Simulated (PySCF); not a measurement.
Trends in electronic spectra. Computed with TDDFT PBE0/def2-SVPD, vertical, gas phase, core orbitals frozen in the response (PySCF). Geometries: GFN2-xTB; one conformer of each isolated species. Triplets are in the Tamm–Dancoff approximation. Ions are computed without counter-ions or solvent.

Question: Rank by computed HOMO energy, lowest first.
A. `C=C(C)CCl`
B. `CC(C)O[SiH3]`
C. `CC/N=C\C`
D. `Cc1[cH+]c1F`
E. `CC([SiH2]O)C`

Answer: D (-16.00 eV), B (-8.01 eV), E (-7.82 eV), A (-7.64 eV), C (-6.79 eV).

| SMILES | HOMO (eV) | LUMO (eV) | S1 (eV) | T1 (eV) | f (S1) | S1 mainly |
| --- | --- | --- | --- | --- | --- | --- |
| Cc1[cH+]c1F | -16.00 | -7.39 | 6.70 | 6.01 | 0.001 | H→L (95%) |
| CC(C)O[SiH3] | -8.01 | 0.31 | 6.93 | 6.64 | 0.001 | H→L (96%) |
| CC(C)[SiH2]O | -7.82 | 0.16 | 6.69 | 6.45 | 0.002 | H→L (97%) |
| C=C(C)CCl | -7.64 | -0.43 | 6.50 | 4.21 | 0.097 | H→L (41%) |
| C/C=N\CC | -6.79 | 0.03 | 4.85 | 4.04 | 0.000 | H→L (99%) |

H and L stand for HOMO and LUMO.

- `Cc1[cH+]c1F`: Löwdin shares by element: HOMO carbon 55% or more, fluorine 15% (atoms not listed hold the other 30%); LUMO carbon 89%.
- `CC(C)O[SiH3]`: Löwdin shares by element: HOMO oxygen 45%, carbon 19% or more, silicon 12% (atoms not listed hold the other 23%); LUMO silicon 33%, hydrogen 27% or more (atoms not listed hold the other 40%).
- `CC(C)[SiH2]O`: Löwdin shares by element: HOMO carbon 36% or more, silicon 20%, oxygen 15% (atoms not listed hold the other 29%); LUMO oxygen 27%, silicon 26%, hydrogen 23% or more (atoms not listed hold the other 25%).
- `C=C(C)CCl`: Löwdin shares by element: HOMO carbon 76% or more, chlorine 9%; LUMO carbon 61% or more, chlorine 23% (atoms not listed hold the other 17%).
- `C/C=N\CC`: Löwdin shares by element: HOMO nitrogen 57%, carbon 29% or more; LUMO carbon 47% or more, nitrogen 34% (atoms not listed hold the other 18%).

Time and hardware: 5 timed runs behind this (TDDFT PBE0/def2-SVPD; inputs of 9 to 15 atoms) took 12 to 28 s of wall time each (median 27 s), on one thread of Arm Neoverse N1 or Arm Neoverse V2 (where recorded). Some hosts were shared with other jobs.
